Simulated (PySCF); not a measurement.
Molecule: 3-fluorotoluene (Cc1cccc(F)c1, C₇H₇F).

Bonds (- single, = double, # triple, : aromatic): C1-C2 1.501 Å, C2:C3 1.401 Å, C3:C4 1.393 Å, C4:C5 1.393 Å, C5:C6 1.389 Å, C6-F7 1.334 Å, C6:C8 1.389 Å, C8:C2 1.399 Å. C1 carries H9, H10, H11; C3 carries H12; C4 carries H13; C5 carries H14; C8 carries H15.

Geometry PBE0-D3(BJ)/def2-SVP throughout; GIAO in PySCF 2.14.0 with density-fitted response routines, gas phase, one conformer, non-relativistic; equivalent atoms averaged; basis pcSseg-1.

Problem. How do the absolute shieldings σ depend on the functional? (a selection of nuclei; ppm; last column core-seconds on shared hosts with different chips, so compare them loosely; the GGAs took longer than the global hybrids here, which isn't the general rule, and the cause wasn't traced)

Solution. 
| functional | kind | C6 | C2 | C4 | C3 | C5 | C1 | H12 | H15 | H14 | core-s |
| --- | --- | --- | --- | --- | --- | --- | --- | --- | --- | --- | --- |
| LDA | LDA | 4.8 | 31.8 | 42.9 | 48.5 | 60.8 | 157.0 | 23.84 | 23.95 | 23.95 | 24 |
| BLYP | GGA | 3.7 | 30.5 | 42.4 | 47.9 | 59.6 | 151.0 | 24.58 | 24.67 | 24.69 | 31 |
| BP86 | GGA | 9.7 | 36.3 | 47.4 | 53.1 | 64.6 | 155.5 | 24.39 | 24.49 | 24.50 | 23 |
| OPBE | GGA | 23.7 | 48.9 | 58.4 | 63.7 | 74.6 | 161.4 | 24.27 | 24.39 | 24.39 | 32 |
| KT2 | GGA | 21.8 | 48.4 | 59.2 | 64.3 | 75.4 | 159.8 | 24.46 | 24.51 | 24.53 | 25 |
| PBE0 | global hybrid | 13.8 | 38.6 | 49.2 | 55.2 | 66.8 | 161.1 | 24.24 | 24.30 | 24.32 | 19 |
| mPW1PW91 | global hybrid | 12.9 | 37.7 | 48.3 | 54.3 | 65.8 | 160.2 | 24.30 | 24.36 | 24.38 | 23 |
| wB97X-D | range-separated hybrid | 12.4 | 37.1 | 47.8 | 54.4 | 65.8 | 161.5 | 24.34 | 24.39 | 24.41 | 23 |

Problem. Which nucleus among those listed moves most, in ppm?

Solution. C6 (aromatic carbon bearing fluorine): from 3.7 ppm with BLYP to 23.7 ppm with OPBE. The smallest spread is 0.73 ppm, at H15. Proton shifts span only some 12 ppm, so a few tenths of a ppm matter as much there as several ppm in carbon.
